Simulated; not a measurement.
```yaml
crystal:
  periodic: [false, false, false]
  atoms:
    - {symbol: Ge, position_ang: [0.010748, 0.020134, -0.696073]}
    - {symbol: N, position_ang: [0.129008, 0.240302, 1.134368]}
    - {symbol: H, position_ang: [0.661036, -0.496367, 1.583633]}
    - {symbol: H, position_ang: [-0.778468, 0.276939, 1.584458]}
    - {symbol: H, position_ang: [1.447487, 0.012517, -1.229141]}
    - {symbol: H, position_ang: [-0.770624, 1.224023, -1.233233]}
    - {symbol: H, position_ang: [-0.699177, -1.277546, -1.144013]}
basis:
  gaussian: {orbitals: "6-31G*", fitting: {mean_field: def2-universal-jkfit}}
hamiltonian: {xc: {name: revPBE0}}
smearing: {width: 0.1}
```

```sh
$ dft run in.yaml --threads 2 --pin off --events-out ev --progress --plain --max-ram 4352MiB
```

It prints (some lines left out):

```
Error: YAML parse error: error: line 14 column 1: unknown field `smearing`, expected one of crystal, accuracy, basis, kpoints, hamiltonian, magnetization, projection, total_charge, correlation, batch, efield, external_charges, scf, relax, neb, saddle, md, ramp, phonons, dielectric, real_time, elastic, magnetic_configurations, gw, evaluate, workflow, output, checkpoint, execution
12 |   gaussian: {orbitals: "6-31G*", fitting: {mean_field: def2-unive…
13 | hamiltonian: {xc: {name: revPBE0}}
14 | smearing: {width: 0.1}
```

In this input the input holds a key that doesn't belong there. The program refused the input.

Cost: the calculation behind this (7 atoms in its input) lasted 0.05 s of wall time on 2 threads of Intel Xeon at 2.5 GHz. The host was shared, and the program was a development build.
